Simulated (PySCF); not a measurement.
Molfile (atoms numbered from 1):
```
C3H3NSe
     RDKit          3D

  8  8  0  0  0  0  0  0  0  0999 V2000
   -0.4164   -0.5936   -0.1317 C   0  0  0  0  0  0  0  0  0  0  0  0
    0.9807   -0.5274    0.1705 C   0  0  0  0  0  0  0  0  0  0  0  0
    1.5400    0.6376    0.3602 N   0  0  0  0  0  0  0  0  0  0  0  0
    0.2869    1.9251    0.1712 Se  0  0  0  0  0  2  0  0  0  0  0  0
   -0.9947    0.6437   -0.1803 C   0  0  0  0  0  0  0  0  0  0  0  0
   -0.9553   -1.5269   -0.3029 H   0  0  0  0  0  0  0  0  0  0  0  0
    1.6158   -1.4178    0.2521 H   0  0  0  0  0  0  0  0  0  0  0  0
   -2.0390    0.8782   -0.3882 H   0  0  0  0  0  0  0  0  0  0  0  0
  1  2  1  0
  2  3  2  0
  3  4  1  0
  4  5  1  0
  5  1  2  0
  1  6  1  0
  2  7  1  0
  5  8  1  0
M  END
```

Geometry: PBE0-D3(BJ)/def2-SVP; GIAO shifts from PySCF 2.14.0 with density-fitted response routines, gas phase, non-relativistic, averaged over equivalent atoms.

At PBE0/pcSseg-1 (124 basis functions, 22 s wall time on 1 thread of an x86-64 server CPU, shared host):
```tsv
atoms	δ (ppm)
C2	164.2
C5	163.6
C1	128.4
N3	383.5
Se4	1069.4
H8	8.89
H7	8.76
H6	7.17
```

References, each an isolated molecule treated in the same way: ¹³C (σref 184.41) and ¹H (σref 31.27) vs TMS; ¹⁵N (σref 265.67) vs NH3; ⁷⁷Se (σref 1769.71) vs Me2Se.

Task: What do these become at KT2/pcSseg-2?

Result: 
```
atoms  δ at KT2/pcSseg-2  change
   C2              156.5    -7.7
   C5              153.4   -10.2
   C1              122.2    -6.2
   N3              352.4   -31.1
  Se4              966.9  -102.5
   H8               8.83   -0.06
   H7               8.78   +0.02
   H6               7.22   +0.05
```

References, each an isolated molecule treated in the same way: ¹³C (182.28 ppm), ¹H (31.18 ppm) against TMS; NH3 for ¹⁵N (260.12 ppm); Me2Se for ⁷⁷Se (1731.15 ppm).

The largest change is at Se4 (selenium bonded to C, N, in a 5-membered ring). Cost: 249 basis functions, 54 s wall time on 1 thread of an x86-64 server CPU, shared host. The order of the carbon signals is the same at both levels.

Relativistic effects, spin–orbit coupling among them, are left out; they matter for Se and for the light atoms bonded to it. Experimental scales use liquid or dissolved standards, which lie at an offset from isolated NH3 (liquid NH3: subtract about 20 ppm). Unscaled 15N shifts of sp2 nitrogen come out 20 to 40 ppm too high even then.
